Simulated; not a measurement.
# Nudged elastic band run: ClGeH7OSi

input.yaml

```yaml
crystal:
  periodic: [false, false, false]
  atoms:
    - { symbol: Ge, position_ang: [-0.296749, -0.330608, -0.422315] }
    - { symbol: H, position_ang: [-0.725629, -0.716926, 1.001042] }
    - { symbol: Cl, position_ang: [1.829307, -0.805521, -0.640981] }
    - { symbol: H, position_ang: [-0.49897, 1.156377, -0.731635] }
    - { symbol: H, position_ang: [-1.025582, -1.212956, -1.453474] }
    - { symbol: O, position_ang: [1.052932, 1.589719, 1.846195] }
    - { symbol: Si, position_ang: [2.716414, 1.819462, 1.894426] }
    - { symbol: H, position_ang: [3.446496, 0.586029, 2.303823] }
    - { symbol: H, position_ang: [3.124233, 2.240324, 0.533012] }
    - { symbol: H, position_ang: [3.055365, 2.89645, 2.874098] }
    - { symbol: H, position_ang: [0.618783, 1.417749, 2.690509] }
basis:
  gaussian: { orbitals: def2-SVP }
hamiltonian:
  xc: b3lyp
neb:
  order_check: false
  images: 7
  f_tol: 0.03
  max_iterations: 60
  final_atoms:
    - { symbol: Ge, position_ang: [0.58781181, 0.02490799, -0.51215644] }
    - { symbol: H, position_ang: [-1.40787396, 1.17294728, 3.11221356] }
    - { symbol: Cl, position_ang: [2.22366223, -0.10571545, -1.94745591] }
    - { symbol: H, position_ang: [-0.53262959, 0.87779933, -1.12084087] }
    - { symbol: H, position_ang: [0.19264363, -1.405686, -0.11983148] }
    - { symbol: O, position_ang: [1.18891094, 0.86176856, 0.92824865] }
    - { symbol: Si, position_ang: [2.64086072, 1.39369962, 1.56611548] }
    - { symbol: H, position_ang: [3.60968462, 0.2674448, 1.70015162] }
    - { symbol: H, position_ang: [3.24361601, 2.45460172, 0.70986828] }
    - { symbol: H, position_ang: [2.3408153, 1.95248442, 2.91199413] }
    - { symbol: H, position_ang: [-0.79090172, 1.14584673, 2.66639298] }
  initial_path:
    images:
      - { positions_ang: [[-0.296749, -0.330608, -0.422315], [-0.725629, -0.716926, 1.001042], [1.829307, -0.805521, -0.640981], [-0.49897, 1.156377, -0.731635], [-1.025582, -1.212956, -1.453474], [1.052932, 1.589719, 1.846195], [2.716414, 1.819462, 1.894426], [3.446496, 0.586029, 2.303823], [3.124233, 2.240324, 0.533012], [3.055365, 2.89645, 2.874098], [0.618783, 1.417749, 2.690509]] }
      - { positions_ang: [[-0.22026715, -0.25078199, -0.31732188], [-0.56265994, -0.50900364, 1.22369544], [1.90477636, -0.63918052, -0.64135917], [-0.53548679, 1.17812368, -0.70681038], [-0.95641641, -1.22942183, -1.2073567], [1.07259214, 1.5980446, 1.53284326], [2.65146385, 1.75413967, 1.82671507], [3.3040813, 0.48200019, 2.17545819], [3.23196251, 2.26359148, 0.66340824], [2.81426978, 2.70101608, 2.88629858], [0.59228434, 1.29157129, 2.45912936]] }
      - { positions_ang: [[-0.1437853, -0.17095599, -0.21232876], [-0.39969087, -0.30108128, 1.44634887], [1.98024572, -0.47284004, -0.64173734], [-0.57200358, 1.19987036, -0.68198577], [-0.88725081, -1.24588766, -0.9612394], [1.09225228, 1.6063702, 1.21949152], [2.58651369, 1.68881733, 1.75900413], [3.16166661, 0.37797138, 2.04709338], [3.33969201, 2.28685897, 0.79380449], [2.57317457, 2.50558216, 2.89849917], [0.56578569, 1.16539357, 2.22774971]] }
      - { positions_ang: [[-0.06730345, -0.09112998, -0.10733564], [-0.23672181, -0.09315892, 1.66900231], [2.05571508, -0.30649957, -0.64211551], [-0.60852037, 1.22161704, -0.65716115], [-0.81808522, -1.2623535, -0.71512211], [1.11191243, 1.6146958, 0.90613978], [2.52156354, 1.623495, 1.6912932], [3.01925191, 0.27394257, 1.91872857], [3.44742152, 2.31012645, 0.92420073], [2.33207935, 2.31014824, 2.91069975], [0.53928703, 1.03921586, 1.99637007]] }
      - { positions_ang: [[0.0091784, -0.01130397, -0.00234252], [-0.07375275, 0.11476344, 1.89165574], [2.13118443, -0.14015909, -0.64249368], [-0.64503717, 1.24336372, -0.63233653], [-0.74891962, -1.27881933, -0.46900481], [1.13157257, 1.6230214, 0.59278804], [2.45661338, 1.55817267, 1.62358227], [2.87683722, 0.16991376, 1.79036376], [3.55515102, 2.33339394, 1.05459698], [2.09098413, 2.11471432, 2.92290034], [0.51278838, 0.91303814, 1.76499042]] }
      - { positions_ang: [[0.15383675, -0.00225098, -0.129796], [-0.40728305, 0.3793094, 2.1967952], [2.15430388, -0.13154818, -0.96873424], [-0.61693527, 1.15197263, -0.75446262], [-0.51352881, -1.310536, -0.38171148], [1.14590716, 1.43270819, 0.67665319], [2.50267522, 1.51705441, 1.60921557], [3.06004907, 0.19429652, 1.76781072], [3.47726727, 2.36369588, 0.9684148], [2.15344192, 2.07415685, 2.92017379], [0.18686585, 0.97124029, 1.99034106]] }
      - { positions_ang: [[0.29849511, 0.00680201, -0.25724948], [-0.74081335, 0.64385536, 2.50193465], [2.17742333, -0.12293727, -1.29497479], [-0.58883338, 1.06058153, -0.8765887], [-0.278138, -1.34225266, -0.29441814], [1.16024176, 1.24239498, 0.76051835], [2.54873705, 1.47593614, 1.59484887], [3.24326092, 0.21867928, 1.74525769], [3.39938352, 2.39399783, 0.88223263], [2.21589971, 2.03359937, 2.91744724], [-0.13905667, 1.02944244, 2.2156917]] }
      - { positions_ang: [[0.44315346, 0.015855, -0.38470296], [-1.07434366, 0.90840132, 2.8070741], [2.20054278, -0.11432636, -1.62121535], [-0.56073148, 0.96919043, -0.99871479], [-0.04274718, -1.37396933, -0.20712481], [1.17457635, 1.05208177, 0.8443835], [2.59479888, 1.43481788, 1.58048218], [3.42647277, 0.24306204, 1.72270465], [3.32149976, 2.42429978, 0.79605046], [2.2783575, 1.99304189, 2.91472068], [-0.46497919, 1.08764458, 2.44104234]] }
      - { positions_ang: [[0.58781181, 0.02490799, -0.51215644], [-1.40787396, 1.17294728, 3.11221356], [2.22366223, -0.10571545, -1.94745591], [-0.53262959, 0.87779933, -1.12084087], [0.19264363, -1.405686, -0.11983148], [1.18891094, 0.86176856, 0.92824865], [2.64086072, 1.39369962, 1.56611548], [3.60968462, 0.2674448, 1.70015162], [3.24361601, 2.45460172, 0.70986828], [2.3408153, 1.95248442, 2.91199413], [-0.79090172, 1.14584673, 2.66639298]] }
```

Run as:

```bash
$ dft run input.yaml --threads 4 --pin off --max-ram 5120MiB --backend cpu --events-out ev --progress --plain --runs-dir out
```

Output, in part (warnings, iteration lines, the closing report on the highest movable image, with atoms numbered from 0):

```
NEB end point (image 0): max|allowed force component| = 1.930e-2 eV/Å (the criterion of neb.relax_end_points is 1.000e-2)
NEB end point (image 8): max|allowed force component| = 1.640e-2 eV/Å (the criterion of neb.relax_end_points is 1.000e-2)
NEB iter   1: max|band force component| = 5.608e0 eV/Å  barrier→ = 4.6629 eV  barrier← = 4.8246 eV  Δτ_max = 0.2000 Å  (233 SCF iters)
NEB iter   2: max|band force component| = 3.702e0 eV/Å  barrier→ = 2.8529 eV  barrier← = 3.0146 eV  Δτ_max = 0.2000 Å  (203 SCF iters)
NEB iter   3: max|band force component| = 5.289e0 eV/Å  barrier→ = 2.2610 eV  barrier← = 2.4227 eV  Δτ_max = 0.1015 Å  (194 SCF iters)
NEB iter   4: max|band force component| = 1.565e0 eV/Å  barrier→ = 2.0984 eV  barrier← = 2.2601 eV  Δτ_max = 0.2000 Å  (189 SCF iters)
NEB iter   5: max|band force component| = 6.800e-1 eV/Å  barrier→ = 1.8492 eV  barrier← = 2.0109 eV  Δτ_max = 0.1959 Å  (185 SCF iters)
NEB iter   6: max|band force component| = 1.075e0 eV/Å  barrier→ = 1.6622 eV  barrier← = 1.8239 eV  Δτ_max = 0.0993 Å  (182 SCF iters)
NEB iter   7: max|band force component| = 8.975e-1 eV/Å  barrier→ = 1.4626 eV  barrier← = 1.6243 eV  Δτ_max = 0.1028 Å  (178 SCF iters)
NEB iter   8: max|band force component| = 5.382e-1 eV/Å  barrier→ = 1.3409 eV  barrier← = 1.5026 eV  Δτ_max = 0.1003 Å  (182 SCF iters)
NEB iter   9: max|band force component| = 1.307e0 eV/Å  barrier→ = 1.2356 eV  barrier← = 1.3973 eV  CI = image 4  Δτ_max = 0.2000 Å  (176 SCF iters)
NEB iter  10: max|band force component| = 1.475e0 eV/Å  barrier→ = 1.5586 eV  barrier← = 1.7203 eV  CI = image 4  Δτ_max = 0.1862 Å  (186 SCF iters)
NEB iter  11: max|band force component| = 1.906e0 eV/Å  barrier→ = 1.8301 eV  barrier← = 1.9918 eV  CI = image 4  Δτ_max = 0.0954 Å  (181 SCF iters)
NEB iter  12: max|band force component| = 1.200e0 eV/Å  barrier→ = 1.7786 eV  barrier← = 1.9404 eV  CI = image 4  Δτ_max = 0.1031 Å  (172 SCF iters)
NEB iter  13: max|band force component| = 4.024e-1 eV/Å  barrier→ = 1.7358 eV  barrier← = 1.8975 eV  CI = image 4  Δτ_max = 0.1143 Å  (170 SCF iters)
NEB iter  14: max|band force component| = 3.225e-1 eV/Å  barrier→ = 1.7169 eV  barrier← = 1.8786 eV  CI = image 4  Δτ_max = 0.0451 Å  (175 SCF iters)
NEB iter  15: max|band force component| = 3.659e-1 eV/Å  barrier→ = 1.7032 eV  barrier← = 1.8649 eV  CI = image 4  Δτ_max = 0.0226 Å  (170 SCF iters)
NEB iter  16: max|band force component| = 3.007e-1 eV/Å  barrier→ = 1.6973 eV  barrier← = 1.8590 eV  CI = image 4  Δτ_max = 0.0452 Å  (171 SCF iters)
NEB iter  17: max|band force component| = 2.072e-1 eV/Å  barrier→ = 1.6889 eV  barrier← = 1.8506 eV  CI = image 4  Δτ_max = 0.0794 Å  (171 SCF iters)
NEB iter  18: max|band force component| = 1.491e-1 eV/Å  barrier→ = 1.6829 eV  barrier← = 1.8446 eV  CI = image 4  Δτ_max = 0.0607 Å  (169 SCF iters)
NEB iter  19: max|band force component| = 9.406e-2 eV/Å  barrier→ = 1.6842 eV  barrier← = 1.8459 eV  CI = image 4  Δτ_max = 0.0680 Å  (170 SCF iters)
NEB iter  20: max|band force component| = 1.271e-1 eV/Å  barrier→ = 1.6820 eV  barrier← = 1.8437 eV  CI = image 4  Δτ_max = 0.0335 Å  (169 SCF iters)
NEB iter  21: max|band force component| = 4.981e-2 eV/Å  barrier→ = 1.6813 eV  barrier← = 1.8431 eV  CI = image 4  Δτ_max = 0.0291 Å  (169 SCF iters)
NEB iter  22: max|band force component| = 3.816e-2 eV/Å  barrier→ = 1.6811 eV  barrier← = 1.8428 eV  CI = image 4  Δτ_max = 0.0147 Å  (167 SCF iters)
NEB iter  23: max|band force component| = 4.370e-2 eV/Å  barrier→ = 1.6809 eV  barrier← = 1.8426 eV  CI = image 4  Δτ_max = 0.0073 Å  (158 SCF iters)
NEB iter  24: max|band force component| = 2.035e-2 eV/Å  barrier→ = 1.6808 eV  barrier← = 1.8425 eV  CI = image 4  Δτ_max = 0.0147 Å  (152 SCF iters)
NEB iter  25: max|band force component| = 2.022e-2 eV/Å  barrier→ = 1.6806 eV  barrier← = 1.8423 eV  CI = image 4  Δτ_max = 0.0000 Å  (204 SCF iters)
Total energy: -79066.69257111 eV, -2905.6473586591 hartree
Atom 0 at     0.106879     0.137582    -0.081779 Å, force     0.004611     0.010490     0.002124 eV/Å
Atom 1 at    -0.984372     0.614360     1.342225 Å, force    -0.005135    -0.006621     0.005312 eV/Å
Atom 2 at     2.049743    -0.049340    -1.220146 Å, force     0.002915    -0.001521    -0.001413 eV/Å
Atom 3 at    -0.684025     1.040655    -1.034430 Å, force     0.001357    -0.001419    -0.002369 eV/Å
Atom 4 at    -0.227517    -1.344798     0.119713 Å, force    -0.001577     0.002113     0.003440 eV/Å
Atom 5 at     1.074674     1.036969     1.369950 Å, force     0.003485    -0.010906     0.006366 eV/Å
Atom 6 at     2.679459     1.458186     1.803311 Å, force    -0.002383    -0.002267    -0.004532 eV/Å
Atom 7 at     3.513167     0.234995     1.903698 Å, force     0.000768     0.001016    -0.001928 eV/Å
Atom 8 at     3.231471     2.416603     0.815672 Å, force    -0.000469     0.002142     0.000451 eV/Å
Atom 9 at     2.549500     2.104276     3.137206 Å, force     0.000165    -0.000361     0.000291 eV/Å
Atom 10 at    -0.012380     0.990610     1.739279 Å, force    -0.003737     0.007333    -0.007739 eV/Å
Dipole moment:    -0.102800     0.137623     0.354243 e Å
```

The run converged. The band force fell under the threshold earlier too, but the program's further tests of the path sent the band on. Neighbouring images differ by up to 1.5 eV, so the band resolves the path poorly. A vibrational analysis at the climbing image gives one clearly imaginary mode, 1338i cm⁻¹: a first-order saddle point. The orbitals stay closed-shell, which can raise the energy where a bond breaks towards radicals; this wasn't checked here.

Final band (atoms are numbered from 1 in the order of the input):

```
image  path coordinate (Å)  energy (eV)  Ge1–H2 (Å)  O6–H11 (Å)  Ge1–O6 (Å)
    0                 0.00         0.00        1.54        0.96        3.26
    1                 1.06         0.02        1.54        0.96        3.34
    2                 2.13         0.14        1.53        0.96        3.19
    3                 3.19         0.77        1.57        0.96        2.51
    4                 4.26         1.68        1.86        1.15        1.96
    5                 5.18         0.16        2.55        1.90        1.79
    6                 6.11        -0.15        3.39        2.50        1.77
    7                 7.03        -0.16        3.97        2.66        1.77
    8                 7.95        -0.16        4.29        2.65        1.77
```

Time of the run: 6.2 min on 4 threads of Arm Neoverse V1, with other jobs on the host, peak memory 0.32 GiB.
